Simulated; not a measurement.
Q: The astatine anion At-, [Rn], held by a Watson sphere: a shell of charge +1 at radius R that stands for the Madelung well of a crystal (potential energy -1/R inside, -1/r outside, in hartree with lengths in bohr). Method: scalar-relativistic Kohn-Sham, r2SCAN, spin-polarised, spherical densities, finite nucleus; meta-GGA in the generalised Kohn-Sham scheme; Fermi nuclear charge, rms radius of each element as measured or else 0.836 A^(1/3) + 0.57 fm; computed with a radial shooting solver on a logarithmic mesh with Libxc functionals.

| R (bohr) | e(5d) (eV) | e(6s) (eV) | e(6p) (eV) | <r> 6p (bohr) | sum of <r^2> (bohr^2) | X-ray form factor at sin(theta)/lambda = 0.1 1/angstrom |
|---|---|---|---|---|---|---|
| 3.04 | -39.735 | -19.698 | -7.170 | 2.669 | 86.05 | 80.688 |
| 4.02 | -38.910 | -18.635 | -6.231 | 2.757 | 89.84 | 80.560 |
| 4.53 | -38.505 | -18.169 | -5.767 | 2.786 | 91.21 | 80.523 |
| 4.83 | -38.275 | -17.917 | -5.512 | 2.799 | 91.84 | 80.507 |
| 6.58 | -37.136 | -16.729 | -4.304 | 2.836 | 93.90 | 80.467 |

Estimate the row for R = 3.3 bohr.

A: e(5d) (eV) -39.506; e(6s) (eV) -19.389; e(6p) (eV) -6.923; <r> 6p (bohr) 2.697; sum of <r^2> (bohr^2) 87.21; X-ray form factor at sin(theta)/lambda = 0.1 1/angstrom 80.646.

Run times: 6 timed runs behind this needed 0.19 to 0.2 s of wall time each (median 0.2 s), on one thread (processor not recorded).
